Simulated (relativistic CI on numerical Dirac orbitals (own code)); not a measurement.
**One change at a time: Db XXXI**

Base calculation: Dirac-Coulomb-Breit CI, orbitals from a KLI potential per configuration, model QED, unscaled Slater integrals.

Configuration list (outside the closed core [Kr] 4d10): 4f¹⁴5s²5p⁶5d⁷, 4f¹⁴5s²5p⁶5d⁶5f, 4f¹⁴5s²5p⁵5d⁸, 4f¹⁴5s²5p⁶5d⁶6s, 4f¹⁴5s²5p⁶5d⁶5g, 4f¹⁴5s²5p⁵5d⁷5f, 4f¹⁴5s5p⁶5d⁸, 4f¹⁴5s²5p⁶5d⁶6p, 4f¹⁴5s²5p⁶5d⁵5f6s, 4f¹⁴5s²5p⁵5d⁷5g, 4f¹⁴5s5p⁶5d⁷5f, 4f¹⁴5s²5p⁶5d⁵6s6p, 4f¹⁴5s²5p⁶5d⁶6d, 4f¹⁴5s²5p⁵5d⁷6s, 4f¹⁴5s²5p⁶5d⁶7s, 4f¹⁴5s5p⁶5d⁷6s, 4f¹³5s²5p⁶5d⁸, 4f¹⁴5s²5p⁶5d⁵6s², 4f¹⁴5s²5p⁶5d⁴5f6s², 4f¹⁴5s²5p⁶5d⁴5g6s², 4f¹⁴5s²5p⁵5d⁵5f6s², 4f¹⁴5p⁶5d⁹, 4f¹⁴5p⁵5d¹⁰, 4f¹⁴5p⁵5d⁹5f. Double excitations out of closed p, d and f shells are left out; levels of such configurations are missing from the list, as are those of other unlisted configurations, and high levels can miss mixing partners. These lack a partner that the ground configuration has and come out too high: 4f¹⁴5s²5p⁵5d⁷5g, 4f¹⁴5s²5p⁵5d⁷6s, 4f¹³5s²5p⁶5d⁸.

Variants: (1) valence Slater integrals scaled by 0.9; (2) Breit term removed; (3) only the first 3 configurations. Shifts of the energy above 4f¹⁴5s²5p⁶5d⁷ ⁴F9/2, in cm⁻¹, for the lowest level and the first level of each name with at least 55 % of one term (blank where a level changes its place among those of its configuration and J or its character, or is not in the variant):

| Level | Base | Δ(1) | Δ(2) | Δ(3) |
| --- | --- | --- | --- | --- |
| 4f¹⁴5s²5p⁶5d⁷ ⁴F9/2 | 0 | 0 | 0 | 0 |
| 4f¹⁴5s²5p⁶5d⁷ ⁴F7/2 | 192974 | +658 | +2979 | -1852 |
| 4f¹⁴5s²5p⁶5d⁷ ⁴P5/2 | 220165 | -1781 | +2925 | -632 |
| 4f¹⁴5s²5p⁶5d⁷ ²H11/2 | 229881 | -2950 | +3399 | +1234 |
| 4f¹⁴5s²5p⁶5d⁷ ²F7/2 | 246070 | -4336 | +3156 | +444 |
| 4f¹⁴5s²5p⁶5d⁷ ²F5/2 | 254334 | -5505 | +2961 | +899 |
| 4f¹⁴5s²5p⁶5d⁷ ²D3/2 | 302623 | -10248 | +2850 | -2816 |
| 4f¹⁴5s²5p⁶5d⁷ ⁴F5/2 | 405339 | -895 | +5958 | -3910 |
| 4f¹⁴5s²5p⁶5d⁷ ²H9/2 | 427042 | -2742 | +6368 | -1412 |
| 4f¹⁴5s²5p⁵5d⁸ ⁴G°11/2 | 1354139 | +6294 | +5486 | -18332 |

At this charge energies of transitions that change n are usually good to better than 1 %, and those within a shell (Δn = 0) to a few per cent. Terms inside the open d or f shell come out 10 to 20 % too wide with unscaled integrals.

Ionisation energy from the two ground configurations alone: base 947.834 eV; Breit term removed 948.279 eV. The NIST ASD value (theoretical) is 948 eV.

LS names give the leading component of a level, which can be under half, so a name can repeat, a term be missing and a line seem to break the LS rules.

Run times: 4 timed runs behind this took 0.78 to 14 s of wall time each, on one thread of Intel Xeon Platinum 8223CL (Skylake/Cascade Lake). The hosts were shared with other jobs.
